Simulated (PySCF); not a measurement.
C2H6MgSe (SMILES C[CH2][Mg][SeH]), singlet, at a GFN2-xTB geometry (such geometries of metal compounds can be far from the true shape); CASSCF(8,7)/6-31G (PySCF).

Starting point, a job that works:

Input for PySCF:
```python
from pyscf import gto, scf, mcscf
import numpy

mol = gto.Mole()
mol.atom = '''
    Mg    0.184425   -1.134845    0.712109
    C    -0.685928   -2.405562   -0.723145
    C    -1.172034   -1.426807   -1.780072
    H    -1.526110   -2.987649   -0.337587
    H     0.037251   -3.098333   -1.160993
    H    -0.340704   -0.829842   -2.172056
    H    -1.919302   -0.741978   -1.364257
    H    -1.631604   -1.948670   -2.623379
    Se    0.388564    1.308274    0.370728
    H     1.103977    1.737526    1.527531
'''
mol.basis = '6-31g'
mol.charge = 0
mol.spin = 0
mol.verbose = 4
mol.build()

mf = scf.RHF(mol)
mf.kernel()
mc = mcscf.CASSCF(mf, 7, 8)
mc.fix_spin_(ss=0.0)
mc.kernel()
occ = numpy.linalg.eigvalsh(mc.fcisolver.make_rdm1(mc.ci, mc.ncas, mc.nelecas))[::-1]
ss = mc.fcisolver.spin_square(mc.ci, mc.ncas, mc.nelecas)[0]
print('natural occupations', occ.round(4), ' <S^2>', round(ss, 4))
```

It converges to -2678.31082 Eh.

Edit:
```diff
 mf.kernel()
-mc = mcscf.CASSCF(mf, 7, 8)
+mc = mcscf.CASSCF(mf, 7, 9)
 mc.fix_spin_(ss=0.0)
```

Task: Predict the outcome of the edited job.

Result: The active electrons leave an odd number for the core. The run stops with an error: `AssertionError`.

Edit:
```diff
 mc.fix_spin_(ss=0.0)
+mc.max_cycle_macro = 1
 mc.kernel()
```

Task: Predict the outcome of the edited job.

Result: max_cycle_macro is too small. The run doesn't converge: `1-step CASSCF not converged,   1 macro ( 21 JK   4 micro) steps`.
